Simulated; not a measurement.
C2H3F3Ge⁺, that is Ge(vinyl)F3 with one electron fewer. The state is a doublet with charge 1. Geometry PBE0-D4/def2-SVP, that of the neutral singlet.

```xyz
9

Ge   -0.7468    0.3236   -0.9361
C     0.6393    0.3858    0.3670
C     0.8040   -0.6441    1.2011
H     1.2824    1.2703    0.4118
H     0.1630   -1.5301    1.1583
H     1.5911   -0.6388    1.9623
F    -1.5872   -1.1731   -0.8273
F    -0.2087    0.4553   -2.5616
F    -1.9372    1.5510   -0.7757
```

HSE06 is defined as in plane-wave codes, on full-range PBE exchange.

(1) Estimate the α-spin orbital energies around the gap (eV) with PBE-D4/def2-TZVP, PBE0-D4/def2-TZVP, HSE06-D4/def2-TZVP.

Results:

(1) 
```tsv
orbital	PBE-D4/def2-TZVP	PBE0-D4/def2-TZVP	HSE06-D4/def2-TZVP
HOMO−5	-15.52	-17.04	-16.63
HOMO−4	-15.47	-17.03	-16.62
HOMO−3	-15.21	-16.71	-16.30
HOMO−2	-15.10	-16.58	-16.17
HOMO−1	-15.00	-16.56	-16.16
HOMO	-14.89	-16.40	-15.99
LUMO	-10.02	-9.70	-10.08
LUMO+1	-7.09	-5.82	-6.20
LUMO+2	-5.70	-4.88	-5.25
LUMO+3	-4.65	-3.90	-4.27
LUMO+4	-4.49	-3.62	-4.00
LUMO+5	-3.71	-3.03	-3.40
β HOMO	-14.79	-16.37	-15.96
β LUMO	-14.61	-13.81	-14.20
```

Cost: 3 timed runs behind this (inputs of 9 atoms) took 7.5 to 14 s of wall time each, on 4 threads of Intel Xeon Platinum 8259CL. Of these: PBE-D4/def2-TZVP single point, 7.5 s; PBE0-D4/def2-TZVP single point, 14 s. This isn't a like-for-like benchmark. The hosts were shared, and the program was a development build.
